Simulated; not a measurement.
The numbers below are computed, except where a source is named.
Ru, 44 electrons, occupied as [Kr] 4d7 5s1.

Code: a radial shooting solver on a logarithmic mesh with Libxc functionals. Model: Dirac Kohn-Sham, LDA (Slater exchange, VWN5 correlation), spin-unpolarised, spherical densities, finite nucleus; open shells fill j = l - 1/2 first; Fermi nuclear charge, rms radius 4.4809 fm.

Energy parts (eV):
total: -123186.534
kinetic: 128149.162
electron-nucleus: -298126.181
Hartree: 50304.214
exchange-correlation: -3513.728

Orbitals (lengths in bohr, moments of r in powers of bohr):
orbital,occ.,eigenvalue (eV),<r^4>
1s1/2,2,-21896.11,5.930e-06
2s1/2,2,-3148.249,0.001079
2p1/2,2,-2911.026,0.0007094
2p3/2,4,-2780.315,0.0008031
3s1/2,2,-553.8197,0.05358
3p1/2,2,-461.6921,0.05431
3p3/2,4,-439.5011,0.06014
3d3/2,4,-275.7514,0.05873
3d5/2,6,-271.4233,0.06068
4s1/2,2,-76.3233,2.103
4p1/2,2,-48.7979,3.170
4p3/2,4,-45.3636,3.567
4d3/2,4,-5.5540,30.32
4d5/2,3,-5.2306,32.99
5s1/2,1,-4.4991,282.3
5p1/2,0,-1.1094,1606
5p3/2,0,-0.9911,1895

The highest occupied level is 5s1/2 at -4.499 eV. Summed over all electrons, <r^2> = 53.02 bohr^2, which gives a Langevin (diamagnetic) susceptibility term of -42 x 10^-6 cm^3/mol. The electron density at the nucleus is 1.096e+05 e/bohr^3. The density falls to 0.001 e/bohr^3 at r = 4.50 bohr. For comparison, the ionisation energy in NIST's Atomic Spectra Database is 7.361 eV (measured). In exact Kohn-Sham theory the highest level is minus the ionisation energy, but local and semilocal functionals leave it too shallow, through self-interaction and a potential that decays too fast; potentials with the right tail come closer.

Beside tabulated values, note that spin-unpolarised runs miss the spin-polarisation part of the exchange energy of open shells.

Run time: the run behind this took 0.18 s (wall time) on one thread of Arm Neoverse N1. The host was shared with other jobs, which can slow a run.
